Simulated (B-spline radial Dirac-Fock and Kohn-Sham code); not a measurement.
# Muonic X-ray lines of ²⁶⁹Hs

Nucleus: ²⁶⁹Hs, Gaussian distribution, rms radius 5.9666 fm (empirical formula).

Level of theory: the Dirac equation of a negative muon with reduced mass in the field of a spherical finite nucleus, with the Uehling potential to all orders; nuclear polarisation, deformation, hyperfine structure, self-energy, higher-order vacuum polarisation, relativistic recoil and electron screening are left out; a radial finite-basis atomic code. For strongly deformed nuclei the low levels mix with nuclear rotations, which this model lacks.

| transition | energy (keV) | point nucleus, no QED (keV) |
| --- | --- | --- |
| 2p3/2 → 1s1/2 | 7907 | 32060 |
| 2p1/2 → 1s1/2 | 7560 | 29910 |
| 3p3/2 → 1s1/2 | 12000 | 36750 |
| 3d5/2 → 2p3/2 | 3909 | 4836 |
| 3d3/2 → 2p1/2 | 4138 | 6842 |
| 4f7/2 → 3d5/2 | 1630 | 1639 |
| 4f5/2 → 3d3/2 | 1720 | 1752 |
| 5g9/2 → 4f7/2 | 754.2 | 750.0 |
| 6h11/2 → 5g9/2 | 407.0 | 405.2 |

The 2p fine-structure splitting is 346.6 keV, and 2s lies 2153 keV above 2p1/2.

Values without a named source are computed, but for edge energies of neutral atoms, which are taken from tables.
